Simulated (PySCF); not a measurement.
CH₃FOSe. Atoms are numbered in the order given.

```xyz
7

Se     0.0038     0.3875     0.5493
F     -1.6763     0.1210     0.0654
O      0.7740    -0.9330    -0.3294
C      0.9555    -0.7641    -1.7258
H      1.4502     0.1928    -1.9610
H      1.5904    -1.5972    -2.0596
H     -0.0091    -0.8112    -2.2554
```

The structure is a stationary point at PBE0-D3(BJ)/def2-SVP. One conformer was computed; it need not be the lowest.

These are PySCF with HF/def2-TZVP values and carry that method's errors.

ESP charges are fitted to the potential on shells at 1.4 to 2.0 van der Waals radii. Atomic charges (e):

| atom | meta-Löwdin | IAO | Mulliken | Löwdin | ESP fit |
|---|---|---|---|---|---|
| Se1 | 0.86 | 0.89 | 0.58 | 0.51 | 0.29 |
| F2 | ___ | -0.55 | -0.41 | -0.29 | -0.24 |
| O3 | ___ | -0.61 | -0.43 | -0.16 | -0.26 |
| C4 | ___ | -0.12 | -0.10 | -0.36 | -0.05 |
| H5 | 0.09 | 0.12 | 0.11 | 0.09 | 0.06 |
| H6 | 0.11 | 0.14 | 0.12 | 0.11 | 0.10 |
| H7 | 0.10 | 0.13 | 0.13 | 0.10 | 0.09 |

Question: Complete the blanks. (The exact figures need the calculation; the answer reports its results.)

Answer: 
- F2, meta-Löwdin: -0.53
- O3, meta-Löwdin: -0.59
- C4, meta-Löwdin: -0.04

Computed Mayer and Wiberg (Löwdin basis) orders of the bonds:
| bond | Mayer | Wiberg |
|---|---|---|
| Se1–F2 | 0.78 | 1.38 |
| Se1–O3 | 1.00 | 1.52 |
| O3–C4 | 0.86 | 1.53 |
| C4–H5 | 0.98 | 0.95 |
| C4–H6 | 0.98 | 0.94 |
| C4–H7 | 0.99 | 0.95 |
